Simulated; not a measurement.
The geometry has C3v symmetry (within 0.05 Å) and had no frequency check at the DFT level, so a distortion to lower symmetry isn't ruled out.

B3LYP has the VWN-RPA correlation part, as in Gaussian. 

## adamantane-like cage (HGe)3(trifluoromethylGe)O6 (charge 0, multiplicity 1)

Computed with B3LYP-D3(BJ)/def2-SVP // PBE0-D3(BJ)/def2-SVP.

* **HOMO**: -8.77 eV
* **dipole moment**: 2.00 D
* **LUMO**: -0.75 eV
* **HOMO–LUMO gap**: 8.01 eV
* **total energy**: -9097.6524 Ha

```xyz
17

Ge     0.6047     0.6048     0.6042
Ge     0.6226    -1.5161    -1.5330
Ge    -1.5337     0.6225    -1.5154
Ge    -1.5155    -1.5331     0.6238
O      1.5598    -0.4426    -0.4593
O     -0.4592     1.5598    -0.4428
O     -0.4421    -0.4585     1.5602
O     -2.4512    -0.4552    -0.4378
O     -0.4386    -2.4512    -0.4541
O     -0.4556    -0.4393    -2.4508
H      1.4979    -2.3841    -2.4151
H     -2.4161     1.4978    -2.3833
H     -2.3830    -2.4150     1.4999
C      1.7492     1.7492     1.7477
F      2.5180     2.5395     1.0008
F      2.5400     1.0030     2.5166
F      1.0031     2.5185     2.5383
```
Charge 0, spin multiplicity 1.
